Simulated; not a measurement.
Kinetic energies: the exact non-interacting value of the Kohn-Sham orbitals and orbital-free approximations, as 100 (|E| - |E exact|)/|E exact|, negative where the magnitude is too small. Species: P4+ [Ne] 3s1; Lr3+ [Rn] 5f14; Ga3+ [Ar] 3d10; He [He]. Method: non-relativistic Kohn-Sham, exchange-only PBE, spin-polarised, spherical densities, point nucleus; computed with a radial shooting solver on a logarithmic mesh with Libxc functionals. Every spin shell is full or empty, so the densities are truly spherical. Functionals are evaluated on that one density, not self-consistently.

functional           P4+     Lr3+     Ga3+       He
exact (hartree)  336.600  33555.0  1921.08  2.85204
Thomas-Fermi       -7.41    -4.24    -6.27   -11.52
von Weizsacker    -37.10   -67.50   -51.13    0.00
TF + vW           +55.49   +28.26   +42.60   +88.48
TF + vW/9          -0.42    -0.63    -0.84    -0.41
TF + vW/5          +5.17    +2.26    +3.50    +8.48
LC94               +0.24    +0.04    -0.08    -0.71
APBEK              +0.36    +0.06    0.00    -0.76
revAPBEK           +0.74    +0.18    +0.24    +0.12
Perdew 92          -0.40    -0.62    -0.83    -0.39
Thakkar            +0.06    -0.84    -0.54    -0.38
Pearson            -1.61    -0.76    -1.26    -5.18
LKT               +32.17   +14.48   +23.12   +58.50
PG1               +26.22   +11.26   +18.31   +50.79
DePristo-Kress     +0.17    -0.19    -0.18    -0.74
Ernzerhof          +0.33    -0.45    -0.45    +2.74

Cost: 4 timed runs behind this took 0.11 to 0.47 s of wall time each, on one thread (processor not recorded).
